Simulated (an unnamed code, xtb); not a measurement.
**Isomers of C5H4OS in order of energy**

4 gas-phase structures of C5H4OS, from a drawn sample of its isomers (lower ones may exist). Each was relaxed with GFN2-xTB; where two conformers were screened, the lower at r2SCAN-D4/def2-SVP is listed:

A. `O=C1C=CC(=S)C1`, a singlet
B. `S=C1C=CC=CO1`, a singlet
C. `O=C1C=CC=CS1`, a singlet
D. `O=Cc1ccsc1`, a singlet

Problem. Make a reasoned guess at their ranking by r2SCAN-D4/def2-SVP single-point energy.

Solution. Calculated order at r2SCAN-D4/def2-SVP: C (0.000), D (0.146), A (0.485), B (0.529) eV. Less than 1 kcal/mol parts A and B, so the order within that pair means little. CCSD(T)/def2-SVP + ΔMP2/def2-TZVPP after further relaxation puts D lowest instead.

Energies above the lowest of each column, in eV; the last columns are at B3LYP-D3(BJ)/def2-SVP geometries:

```csv
structure,GFN2-xTB,HF/STO-3G,r2SCAN-D4/def2-SVP,B3LYP-D3(BJ)/def2-SVP,CCSD(T)/def2-SVP + ΔMP2/def2-TZVPP
C,0.049,0.270,0.000,0.000,0.083
D,0.250,0.000,0.146,0.135,0.000
A,0.405,0.648,0.485,0.451,0.420
B,0.000,0.675,0.529,0.490,0.639
```

CCSD(T)/def2-SVP + ΔMP2/def2-TZVPP puts D lowest; GFN2-xTB picks B, r2SCAN-D4/def2-SVP picks C, B3LYP-D3(BJ)/def2-SVP picks C. CCSD(T)/def2-SVP + ΔMP2/def2-TZVPP orders those it was run on as D (0.000), C (0.083), A (0.420), B (0.639) eV. Flexible structures stand in one conformer each, not always the lowest. The ΔMP2 step shifts differences by up to 0.147 eV, which makes them less sure. ΔMP2 is the change of the MP2 energy from the smaller to the larger basis.

Over these structures GFN2-xTB departs from r2SCAN-D4/def2-SVP by 0.207 eV on average once a common shift is removed. The r2SCAN-D4/def2-SVP energy: about 2.2 s on a shared host (unnamed code).

Hardware for the timed runs behind this: 2 threads of Intel Xeon at 2.7 GHz. The machines were shared, and the unnamed code was a development build.
